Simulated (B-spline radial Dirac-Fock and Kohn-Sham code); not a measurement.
Md⁷⁺: input and output of one calculation

ΔSCF core binding energies without Breit or QED terms, calculated with a B-spline atomic structure program. Keys: rel is the Hamiltonian (dirac, or spin-free x2c and nr, where L3 and M5 stand for the whole 2p and 3d shells), method is hf or an exchange,correlation pair (spin-unpolarised, also for the hole states), nuc the nuclear model, radius_factor scales its radius, rmax is the box in bohr, h the logarithmic mesh step, order the B-spline order, points the quadrature points per cell, c_factor scales the speed of light, and damp, ndamp, maxit and tol steer the iteration. The run stops when the commutator error falls below 10·tol·max(1, Z/10), or the numerical noise floor, and the energy has settled to about 1e-8 Ha; the virial ratio is −V/T.

Input (task.json):

```json
{"items": [{"Z": 101, "q": 7, "cfg": [[1, 0, 2], [2, 0, 2], [2, 1, 6], [3, 0, 2], [3, 1, 6], [3, 2, 10], [4, 0, 2], [4, 1, 6], [4, 2, 10], [4, 3, 14], [5, 0, 2], [5, 1, 6], [5, 2, 10], [5, 3, 8], [6, 0, 2], [6, 1, 6]], "A": 258, "rrms": 5.8921, "do": "settings", "holes": ["K", "L3", "M5"],
  "settings": [{"rel": "dirac", "method": "hf", "nuc": "gauss", "radius_factor": 1.0, "rmax": 45.0, "h": 0.3, "order": 8, "points": 10, "c_factor": 1.0, "maxit": 60, "damp": 0.5, "ndamp": 3, "tol": 1e-08}]}]}
```

Command: `python xray2_run.py task.json out`

Ground-state iterations:

```
iter   energy (Ha)        error
   1   -35749.29355974  5.24e+00
   2   -35773.92267897  8.48e-01
   3   -35781.24880160  2.50e-01
   4   -35781.80919502  8.72e-02
   5   -35781.86619867  2.77e-02
   6   -35781.87325792  8.61e-03
   7   -35781.87416604  5.52e-04
   8   -35781.87417046  1.95e-04
   9   -35781.87417084  5.50e-06
  10   -35781.87417084  7.21e-07
```

The ground state converged in 10 iterations, with total energy -35781.87417 Ha, virial ratio 1.77181 and highest orbital energy -119.63 eV. ΔSCF binding energies: K (1s) 146678.1 eV, L3 (2p3/2) 21561.1 eV, M5 (3d5/2) 4754.5 eV.
